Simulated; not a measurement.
`CO[SiH2][GeH3]` + `FB(F)[SeH]` → `C[Se]B(F)F` + `O[SiH2][GeH3]`  (substitution at a C–O bond)

Computed with an electronic-structure code on PBE0-D4/def2-TZVP structures; ΔE is electronic, products minus reactants. CBS: MP2 limit from def2 TZ/QZ plus the TZ coupled-cluster correction, frozen cores. Functionals use def2-TZVPP. B3LYP here is the variant with VWN-RPA as its local correlation; programs differ in this. HSE06 is defined as in plane-wave codes. For Ge, Se outer-core shells are correlated without core-valence functions, which leaves a few kJ/mol of doubt a bond. Scalar relativity is left out up to krypton. One conformer a species, not always the lowest.

```csv
level,ΔE (kJ/mol),difference from CCSD(T)/CBS
LDA (SPW92),-44.7,8.6
PBE-D4,-49.5,3.8
revPBE-D4,-49.4,3.9
r2SCAN-D4,-49.7,3.6
B97M-V,-47.7,5.6
PBE0-D4,-50.0,3.3
B3LYP-D4,-45.8,7.5
r2SCANh-D4,-49.9,3.4
r2SCAN0-D4,-50.2,3.1
BHLYP-D4,-45.2,8.1
CAM-B3LYP-D4,-43.6,9.7
ωB97X-V,-46.9,6.4
ωB97M-V,-49.4,3.9
B2PLYP,-50.2,3.1
PBE-QIDH,-53.3,0.0
PBE,-50.2,3.1
revPBE,-51.4,1.9
BLYP,-46.4,6.9
r2SCAN,-50.1,3.2
PBE0,-50.7,2.6
B3LYP,-46.7,6.6
r2SCAN0,-50.6,2.7
HSE06,-50.8,2.5
BHLYP,-45.7,7.6
CAM-B3LYP,-44.4,8.9
LC-ωPBE,-49.6,3.7
RPA@PBE/def2-TZVPP,-46.6,6.7
HF/def2-SVP,-27.2,26.1
MP2/def2-SVP,-36.6,16.7
CCSD/def2-SVP,-28.4,24.9
CCSD(T)/def2-SVP,-28.6,24.7
HF/def2-TZVPP,-41.5,11.8
MP2/def2-TZVPP,-58.3,-5.0
SCS-MP2/def2-TZVPP,-53.4,-0.1
CCSD/def2-TZVPP,-50.0,3.3
CCSD(T)/def2-TZVPP,-51.1,2.2
HF/def2-QZVPP,-41.3,12.0
MP2/def2-QZVPP,-59.4,-6.1
HF/CBS(def2),-41.2,12.1
CCSD/CBS(def2),-52.2,1.1
CCSD(T)/CBS,-53.3,0
```

Largest T1 diagnostic among the species: 0.012.

In def2-TZVPP, CCSD(T) changes the Hartree–Fock value by −9.6 kJ/mol (the triples alone add −1.1 kJ/mol) and MP2 changes it by −16.7 kJ/mol. At CCSD(T), def2-SVP lies +24.7 kJ/mol from the extrapolated value and def2-TZVPP +2.2 kJ/mol.

CCSD(T)/CBS has its own doubt, a few kJ/mol and more with outer-core shells, so smaller differences from it don't rank the levels.

Wall-clock times of runs on species here (5 to 12 atoms): revPBE-D4/def2-TZVPP single point (4 runs), 1.1 to 4.1 s each; PBE0-D4/def2-TZVPP single point (4 runs), 1.4 to 7 s each; B3LYP-D4/def2-TZVPP single point (4 runs), 2.1 to 11 s each; CCSD(T)/def2-SVP single point (4 runs), 2.3 to 8.5 s each; MP2/def2-QZVPP single point (4 runs), 9.5 to 38 s each; PBE0-D4/def2-TZVP vibrational analysis (4 runs), 52 s to 3.3 min each. They ran on 2 to 4 threads of Arm Neoverse V1 (where recorded). Some hosts were shared, and the program was a development build.
